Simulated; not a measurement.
Molecular dynamics of C₂H₈FNSi

input.yaml

```yaml
crystal:
  periodic: [false, false, false]
  atoms:
    - { symbol: "N", position_ang: [0.841345, 0.802931, 2.006613] }
    - { symbol: C, position_ang: [0.387985, -0.198308, 0.963154] }
    - { symbol: F, position_ang: [1.48466, -1.001058, 0.635657] }
    - { symbol: C, position_ang: [-0.21531, 0.442838, -0.336427] }
    - { symbol: Si, position_ang: [-0.607298, -0.825498, -1.664122] }
    - { symbol: H, position_ang: [-0.04471, 1.297081, 2.299879] }
    - { symbol: H, position_ang: [1.351762, 1.554272, 1.46566] }
    - { symbol: H, position_ang: [-0.401851, -0.817696, 1.459671] }
    - { symbol: H, position_ang: [0.497693, 1.182898, -0.724174] }
    - { symbol: H, position_ang: [-1.126348, 0.987261, -0.056506] }
    - { symbol: H, position_ang: [-1.300444, -0.181296, -2.754301] }
    - { symbol: H, position_ang: [-1.453691, -1.856806, -1.113846] }
    - { symbol: H, position_ang: [0.606508, -1.421518, -2.166257] }
magnetization:
  spin_polarized: true
basis:
  gaussian: { orbitals: STO-3G }
hamiltonian:
  xc: pbe0
  dispersion: d4
md:
  timestep: 0.5
  n_steps: 209
  ensemble: nvt_langevin
  temperature: 3000.0
  initial_velocities: maxwell_boltzmann
  seed: 248807
  friction: 0.05
  masses: [{ species: H, mass: 10.0 }]
```

Run as:

```bash
$ dft run input.yaml --threads 1 --pin off --max-ram 2048MiB --backend cpu --events-out ev --progress --plain --runs-dir out
```

It starts from a relaxed structure.

Output, in part (step lines, the closing report, with atoms numbered from 0):

```
md step     0: t =     0.00 fs  T =  2769.2 K  F+E_penalty+E_count = -14103.39385627 eV  E_kin = 4.653360 eV  (23 SCF iters)
md step     1: t =     0.50 fs  T =  2338.9 K  F+E_penalty+E_count = -14103.36529534 eV  E_kin = 3.930221 eV  (26 SCF iters)
md step     2: t =     1.00 fs  T =  2357.3 K  F+E_penalty+E_count = -14103.28507116 eV  E_kin = 3.961087 eV  (26 SCF iters)
md step     3: t =     1.50 fs  T =  2232.0 K  F+E_penalty+E_count = -14103.15399886 eV  E_kin = 3.750617 eV  (26 SCF iters)
md step     4: t =     2.00 fs  T =  2222.8 K  F+E_penalty+E_count = -14102.98030327 eV  E_kin = 3.735086 eV  (26 SCF iters)
md step     5: t =     2.50 fs  T =  2364.7 K  F+E_penalty+E_count = -14102.77538472 eV  E_kin = 3.973550 eV  (26 SCF iters)
md step     6: t =     3.00 fs  T =  2292.4 K  F+E_penalty+E_count = -14102.54656063 eV  E_kin = 3.852055 eV  (26 SCF iters)
md step     7: t =     3.50 fs  T =  2261.7 K  F+E_penalty+E_count = -14102.30211539 eV  E_kin = 3.800476 eV  (26 SCF iters)
[... lines left out ...]
Total energy: -14099.58299992 eV, -518.1501182065 hartree
Atom 0 at     1.584473     0.346010     1.769319 Å, force    -5.553900     1.132993     0.138124 eV/Å
Atom 1 at     0.550272    -0.232459     0.552907 Å, force     6.158695    -1.337174     2.753078 eV/Å
Atom 2 at     1.751002    -0.782337    -0.071195 Å, force    -2.759981    -0.082616    -1.453196 eV/Å
Atom 3 at    -0.305458     0.862739    -0.239945 Å, force     1.370156     2.963066    -0.492390 eV/Å
Atom 4 at    -1.005400    -0.080705    -1.623359 Å, force     0.663226    -0.150022    -1.206290 eV/Å
Atom 5 at     0.915886     0.094715     2.703617 Å, force     1.812522     1.620325    -2.417387 eV/Å
Atom 6 at     1.296026     1.404625     1.503851 Å, force     0.880351    -1.432938     1.897763 eV/Å
Atom 7 at    -0.003481    -1.130053     1.132925 Å, force     0.223465     2.189853    -2.081882 eV/Å
Atom 8 at     0.158961     1.781409    -1.025131 Å, force    -0.217566    -2.867621     4.383884 eV/Å
Atom 9 at    -0.878716     1.271649     0.640937 Å, force    -0.218692     0.222626    -1.711149 eV/Å
Atom 10 at    -2.033396     0.526957    -2.460495 Å, force     0.658110     0.056390    -0.035884 eV/Å
Atom 11 at    -1.559845    -1.089054    -0.909948 Å, force    -1.506478    -2.643415     0.643517 eV/Å
Atom 12 at     0.310076    -0.547645    -2.161515 Å, force    -1.509908     0.328532    -0.418190 eV/Å
Dipole moment:    -0.590692     0.233879    -0.157408 e Å
```

The steps, from the saved trajectory:

| time (fs) | T (K) | potential energy less start (eV) |
| --- | --- | --- |
| 0.0 | 2769 | 0.000 |
| 3.5 | 2262 | 1.092 |
| 7.0 | 1699 | 2.510 |
| 10.5 | 1991 | 2.645 |
| 14.0 | 2537 | 2.041 |
| 17.5 | 2277 | 2.450 |
| 21.0 | 2039 | 2.259 |
| 24.5 | 2786 | 1.675 |
| 28.0 | 2362 | 1.925 |
| 31.5 | 2088 | 2.542 |
| 35.0 | 1602 | 2.843 |
| 38.5 | 2421 | 2.553 |
| 42.0 | 2309 | 2.566 |
| 45.5 | 2692 | 3.057 |
| 49.0 | 2822 | 3.503 |
| 52.5 | 2914 | 3.619 |
| 56.0 | 2489 | 4.019 |
| 59.5 | 2808 | 3.252 |
| 63.0 | 2976 | 2.181 |
| 66.5 | 2730 | 2.854 |
| 70.0 | 2097 | 3.795 |
| 73.5 | 3062 | 2.836 |
| 77.0 | 2425 | 3.222 |
| 80.5 | 2309 | 4.026 |
| 84.0 | 2153 | 4.013 |
| 87.5 | 3649 | 4.202 |
| 91.0 | 3000 | 4.800 |
| 94.5 | 2535 | 4.471 |
| 98.0 | 1970 | 3.794 |
| 101.5 | 2481 | 3.545 |

The run went to its last step. The mean temperature of the second half is 11 % below the set value. A run of 0.1 ps of so small a system gives no equilibrium averages. Limits of this set-up: minimal basis.

The same pairs are bonded in the first frame and the last. Pairs count as bonded within 1.25 times the sum of covalent radii (0.12 Å more for H–H).

Last frame:

```xyz
13
Properties=species:S:1:pos:R:3
N 1.585 0.346 1.769
C 0.550 -0.233 0.553
F 1.751 -0.782 -0.071
C -0.305 0.863 -0.240
Si -1.005 -0.081 -1.623
H 0.916 0.095 2.704
H 1.296 1.405 1.504
H -0.004 -1.130 1.133
H 0.159 1.781 -1.025
H -0.879 1.272 0.641
H -2.033 0.527 -2.461
H -1.560 -1.089 -0.910
H 0.310 -0.548 -2.162
```

Time of the run: 13 min on 1 thread of Arm Neoverse V1 (shared host), peak memory 0.14 GiB.
